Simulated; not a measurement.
Isolated molecules relaxed with PBE0-D4/def2-TZVP; ΔE leaves out vibrations. CBS: MP2 limit from def2 TZ/QZ plus the TZ coupled-cluster correction, frozen cores. This one scheme is used for every species. Functionals use def2-TZVPP. One conformer a species, not always the lowest.

Consider the substitution at a C–Si bond: `N=C(O)[SiH2][SiH3]` + H₂S → `N=C(O)S` + `[SiH3][SiH3]`.

Is it downhill or uphill in electronic energy at CCSD(T)/CBS, and by how much? (Best estimate.)

The program gave: Uphill: ΔE = +28.0 kJ/mol.

What do these levels give: PBE-D4, PBE0-D4, ωB97M-V, HF/def2-TZVPP, SCS-MP2/def2-QZVPP, MP2/CBS(def2)? (Estimate.)

Computed: PBE-D4 19.1, PBE0-D4 20.3, ωB97M-V 25.3, HF/def2-TZVPP 22.3, SCS-MP2/def2-QZVPP 25.2, MP2/CBS(def2) 25.1 kJ/mol.

Largest T1 diagnostic among the species: 0.015.

The D4 term adds +3.2 kJ/mol with B3LYP and +2.3 kJ/mol with PBE0; it sums over pairs of atoms, weighted by their polarisabilities, and B3LYP, whose exchange is more repulsive, gets the larger term.

B3LYP here is the variant with VWN-RPA as its local correlation; programs differ in this.

Wall-clock times of runs on species here (3 to 12 atoms): PBE-D4/def2-TZVPP single point (4 runs), 0.2 to 2.8 s each; CCSD(T)/def2-TZVPP single point (4 runs), 0.3 s to 3.3 min each. They ran on 2 to 4 threads of AMD EPYC 7R43 or Arm Neoverse V2 (where recorded). Some hosts were shared with other jobs. The program was a development build.
